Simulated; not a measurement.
Reactions of CH$_{4}$BNO, SMILES `N=CBO`.

Isolated molecules relaxed with PBE0-D4/def2-TZVP; ΔE leaves out vibrations. CCSD(T)/CBS is the MP2 limit (def2-TZVPP, def2-QZVPP) plus CCSD(T) − MP2 in def2-TZVPP, frozen cores. This one scheme is used for every species, atoms too. DFT in def2-TZVPP. B3LYP here is the variant with VWN-RPA as its local correlation; programs differ in this. No spin–orbit coupling; open shells (•) take unrestricted orbitals. Spin–orbit coupling would lower the free atoms: a little for B, C, O. For Br outer-core shells are correlated without core-valence functions, so the limit isn't a true one: a few kJ/mol of doubt a bond, and 10 to 20 or more in all where bonds break to atoms. Scalar relativity is left out up to krypton. Each species was taken in one conformer, which may not be the lowest. Close contacts that the SMILES don't draw, and that count in the energies: Cl···B 2.28 Å in `B[SiH2][SiH2]Cl`.

```tsv
reaction	ωB97M-V (kJ/mol)	B3LYP-D4 (kJ/mol)	r2SCAN-D4 (kJ/mol)
`N=CBO` + `C=C[SiH](N)Cl` → `N[SiH](Cl)BO` + `C=CC=N`	67	57	57
`N=CBO` + `CCF` → `N=CBCCF` + H₂O	158	159	159
`N=CBO` → B• + C• + 4 H• + N• + O•	3224	3220	3208
`N=CBO` + `CC([SiH3])CO` → `OBCO` + `CC([SiH3])C=N`	-1	-5	-7
`N=CBO` + SiH₄ → `N=CB[SiH3]` + H₂O	192	186	184
`N=CBO` → `BOC=N`	50	46	47
`N=CBO` + BH₃ → `BBC=N` + H₂O	166	158	149
`N=CBO` + `CCBr` → `OBCCBr` + `C=N`	15	16	17
`N=CBO` + `C=N` → `C=NC=N` + `BO`	28	21	21
`N=CBO` + `B[SiH2][SiH2]Cl` → `BBC=N` + `O[SiH2][SiH2]Cl`	73	58	64
```

(1) Give the CCSD(T)/CBS values in the same order. (Estimate.)

Largest T1 diagnostic: 0.015, for `BBC=N`.

## Answers

(1) The calculation gave: 64, 152, 3197, 1, 182, 55, 161, 15, 30, 68 kJ/mol.

Wall-clock times of runs on species here (3 to 15 atoms): PBE0-D4/def2-TZVPP single point (22 runs), 0.2 to 6 s each; B97M-V/def2-TZVPP single point (18 runs), 0.55 to 19 s each; MP2/def2-QZVPP single point (17 runs), 10 to 48 s each; PBE0-D4/def2-TZVP vibrational analysis (18 runs), 0.8 s to 5.5 min each. They ran on 2 to 4 threads of various Arm Neoverse and Intel Xeon processors (where recorded). Some hosts were shared, so the times are rough. The program was a development build.
